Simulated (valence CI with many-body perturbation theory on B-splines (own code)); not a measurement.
## Energy levels of Og⁸⁶⁺

Method: valence CI with perturbative core correlation (CI+MBPT): four valence electrons over a frozen Dirac-Fock core [Ar] 3d10, radial functions for each j: 11 s, 11 p, 9 d, 7 f, 5 g, 2 h, 1 i, with the one-electron correlation potential Σ1 (screened to all orders), the two-electron term Σ2, the three-electron term Σ3, Breit, model QED; selected single and double excitations, second order for the rest (own B-spline code, finite nucleus).

The last digits are not significant, and no measured levels were compared; by estimate large intervals hold to a few tenths of a per cent, small ones and those within an open d or f shell to about a per cent. The list stops below the first excitations out of the core. The start configuration was taken from a lighter ion of the sequence.

Levels 1 to 45 of 76, with energies above the lowest level, (4s^2 4p1/2^2) J=0. "Leading %" is the weight of the configuration and term that name the level; weights of strongly mixed levels are sums over their largest components and can fall short. In the jj column 3d3/2^4 stands for four electrons in 3d with j = 3/2. Lifetimes count E1, E2, E3, M1 and M2 decay at the calculated energies, and are blank where another channel may lead or the interval is too uncertain; long ones can be off by a factor of two.

```csv
No.,Configuration,Term,J,E (eV),Leading %,Lifetime,g,Leading jj
1,4s2 4p2,3P,0,0.0,67,,,4s^2 4p1/2^2 (100 %)
2,4s2 4p2,3P,1,1310.5,100,90.9 ps,1.486,4s^2 4p1/2 4p3/2 (100 %)
3,4s2 4p2,1D,2,1317.4,66,226 ps,1.150,4s^2 4p1/2 4p3/2 (100 %)
4,4s 4p3,3P°,2,1532.7,49,10.5 ps,1.490,4s 4p1/2^2 4p3/2 (99 %)
5,4s 4p3,1P°,1,1558.3,31,26.6 fs,1.126,4s 4p1/2^2 4p3/2 (95 %)
6,4s2 4p 4d,3F°,2,1629.3,75,12.2 ps,0.747,4s^2 4p1/2 4d3/2 (100 %)
7,4s2 4p 4d,3D°,1,1666.5,48,9.39 fs,0.834,4s^2 4p1/2 4d3/2 (95 %)
8,4s 4p2 4d,3D,1,1854.1,49,4.79 ps,0.474,4s 4p1/2^2 4d3/2 (100 %)
9,4s 4p2 4d,3D,2,1862.4,30,4.21 ps,1.094,4s 4p1/2^2 4d3/2 (100 %)
10,4s2 4p 4d,3P°,2,1869.3,48,295 fs,1.276,4s^2 4p1/2 4d5/2 (99 %)
11,4s2 4p 4d,3F°,3,1872.2,46,342 fs,1.095,4s^2 4p1/2 4d5/2 (100 %)
12,4s 4p2 4d,3D,3,2089.4,39,344 fs,1.321,4s 4p1/2^2 4d5/2 (99 %)
13,4s 4p2 4d,3D,2,2104.6,26,316 fs,1.041,4s 4p1/2^2 4d5/2 (99 %)
14,4s2 4p 4f,3G,3,2199.5,73,464 fs,0.808,4s^2 4p1/2 4f5/2 (100 %)
15,4s2 4p 4f,3F,2,2213.6,45,465 fs,0.875,4s^2 4p1/2 4f5/2 (99 %)
16,4s2 4p 4f,3D,3,2279.7,53,954 fs,1.190,4s^2 4p1/2 4f7/2 (99 %)
17,4s2 4p 4f,3G,4,2280.9,42,1.18 ps,1.068,4s^2 4p1/2 4f7/2 (100 %)
18,4s 4p2 4f,3F°,2,2425.0,47,394 fs,0.647,4s 4p1/2^2 4f5/2 (100 %)
19,4s 4p2 4f,3F°,3,2428.9,30,451 fs,1.041,4s 4p1/2^2 4f5/2 (99 %)
20,4s 4p2 4f,3F°,4,2501.5,41,1.10 ps,1.238,4s 4p1/2^2 4f7/2 (100 %)
21,4s 4p2 4f,3F°,3,2509.6,26,968 fs,1.013,4s 4p1/2^2 4f7/2 (99 %)
22,4s2 4p2,3P,2,2635.2,66,11.0 ps,1.315,4s^2 4p3/2^2 (99 %)
23,4s2 4p2,1S,0,2652.4,67,17.2 ps,,4s^2 4p3/2^2 (99 %)
24,4s 4p3,3D°,2,2831.7,50,70.4 fs,1.544,4s 4p1/2 4p3/2^2 (99 %)
25,4s 4p3,3D°,3,2850.3,99,82.0 fs,1.313,4s 4p1/2 4p3/2^2 (99 %)
26,4s 4p3,3P°,0,2859.2,96,35.6 fs,,4s 4p1/2 4p3/2^2 (96 %)
27,4s 4p3,3P°,1,2876.1,31,18.7 fs,1.303,4s 4p1/2 4p3/2^2 (96 %)
28,4s 4p3,1D°,2,2876.5,72,15.3 fs,1.084,4s 4p1/2 4p3/2^2 (94 %)
29,4s 4p3,3P°,1,2879.7,35,14.0 fs,1.320,4s 4p1/2 4p3/2^2 (99 %)
30,4s2 4p 4d,3D°,2,2970.9,50,10.7 fs,1.046,4s^2 4p3/2 4d3/2 (93 %)
31,4s2 4p 4d,3F°,3,2973.9,52,16.2 fs,1.059,4s^2 4p3/2 4d3/2 (99 %)
32,4s2 4p 4d,3P°,0,2975.3,96,13.2 fs,,4s^2 4p3/2 4d3/2 (96 %)
33,4s2 4p 4d,3P°,1,2975.4,53,12.6 fs,1.071,4s^2 4p3/2 4d3/2 (96 %)
34,4p4,3P,2,3098.3,60,18.7 fs,1.303,4p1/2^2 4p3/2^2 (89 %)
35,4p4,1S,0,3114.7,57,19.2 fs,,4p1/2^2 4p3/2^2 (87 %)
36,4s 4p2 4d,5D,1,3146.2,48,618 fs,1.084,4s 4p1/2 4p3/2 4d3/2 (100 %)
37,4s 4p2 4d,5D,0,3146.5,77,164 fs,,4s 4p1/2 4p3/2 4d3/2 (93 %)
38,4s 4p2 4d,5F,2,3147.0,42,89.6 fs,1.051,4s 4p1/2 4p3/2 4d3/2 (95 %)
39,4s 4p2 4d,5F,3,3152.8,39,352 fs,1.100,4s 4p1/2 4p3/2 4d3/2 (99 %)
40,4s 4p2 4d,3G,4,3169.7,34,3.55 ps,1.127,4s 4p1/2 4p3/2 4d3/2 (99 %)
41,4s2 4p 4d,3F°,4,3172.5,99,30.6 ps,1.234,4s^2 4p3/2 4d5/2 (99 %)
42,4s 4p2 4d,3F,2,3182.8,61,21.0 fs,0.928,4s 4p1/2 4p3/2 4d3/2 (97 %)
43,4s2 4p 4d,1D°,2,3184.0,44,441 fs,1.205,4s^2 4p3/2 4d5/2 (99 %)
44,4s 4p2 4d,1F,3,3187.1,29,15.1 fs,1.035,4s 4p1/2 4p3/2 4d3/2 (100 %)
45,4s 4p2 4d,3D,1,3189.8,29,14.3 fs,1.029,4s 4p1/2 4p3/2 4d3/2 (99 %)
```

The ionisation energy to 4s2 4p 2P°_1/2 of the next ion comes out as 9008.1 eV. All 76 levels together are meant to be complete up to 3475.3 eV.

Time and hardware: the calculation behind this needed 3.7 min on one thread of Arm Neoverse V2. The host was shared with other jobs, which can slow a run.
